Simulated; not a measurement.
Several starts with the same atoms were relaxed. Al(Et)2, drawn as C[CH2][Al][CH2]C. Multiplicity 2 throughout.

Start A:

```xyz
15

Al     0.8898     0.8509    -0.2606
C      1.8635    -0.6995     0.6277
C      1.0814    -2.0200     0.7028
H      2.2312    -0.4505     1.6338
H      2.7767    -0.8654     0.0242
H      0.6991    -2.2980    -0.2786
H      0.2299    -1.9204     1.3749
H      1.7067    -2.8341     1.0681
C     -0.9873     0.8580    -1.0566
C     -1.8495     1.9018    -0.3218
H     -1.4808    -0.1242    -0.9879
H     -0.9740     1.0990    -2.1312
H     -1.3991     2.8934    -0.4012
H     -1.9276     1.6579     0.7398
H     -2.8600     1.9511    -0.7335
```
Charge 0, spin multiplicity 2.

Method: PBE0/def2-TZVP, unrestricted as run.

```json
[
 {"": "A", "start": "torsions set: C2-Al1-C9-C10 = 120 deg, C9-Al1-C2-C3 = 0 deg", "first stationary point": "minimum", "final structure": "same bonds", "point group; torsions C2-Al1-C9-C10, C9-Al1-C2-C3 (°)": "C1; 180, -16", "ΔE (kcal/mol)": "0.0"},
 {"": "B", "start": "torsions set: C2-Al1-C9-C10 = 90 deg, C9-Al1-C2-C3 = 60 deg", "first stationary point": "minimum", "final structure": "same bonds", "point group; torsions C2-Al1-C9-C10, C9-Al1-C2-C3 (°)": "C2; 48, 48", "ΔE (kcal/mol)": "0.5"},
 {"": "C", "start": "torsions set: C2-Al1-C9-C10 = 90 deg, C9-Al1-C2-C3 = 120 deg", "first stationary point": "minimum", "final structure": "same bonds", "point group; torsions C2-Al1-C9-C10, C9-Al1-C2-C3 (°)": "C1; 17, 180", "ΔE (kcal/mol)": "0.0"},
 {"": "D", "start": "torsions set: C2-Al1-C9-C10 = 60 deg, C9-Al1-C2-C3 = 120 deg", "first stationary point": "minimum", "final structure": "same bonds", "point group; torsions C2-Al1-C9-C10, C9-Al1-C2-C3 (°)": "C1; 16, 180", "ΔE (kcal/mol)": "0.0"},
 {"": "E", "start": "torsions set: C2-Al1-C9-C10 = -60 deg, C9-Al1-C2-C3 = -60 deg", "first stationary point": "minimum", "final structure": "same bonds", "point group; torsions C2-Al1-C9-C10, C9-Al1-C2-C3 (°)": "C2; -48, -48", "ΔE (kcal/mol)": "0.5"},
 {"": "F", "start": "reference geometry (rough xTB geometry)", "first stationary point": "minimum", "final structure": "same bonds", "point group; torsions C2-Al1-C9-C10, C9-Al1-C2-C3 (°)": "C1; 180, 16", "ΔE (kcal/mol)": "0.0"}
]
```

ΔE is the electronic energy of the final structure above the lowest one found. Bonds are judged by distance (1.2 times the sum of covalent radii, 1.32 for bridging hydrogen, 1.5 where pieces are held stiffly; atoms across a flat four-ring of two O, N, S or halogen bridges, and doubly bridged s-block atoms, are not joined). These are local relaxations, not a global search.
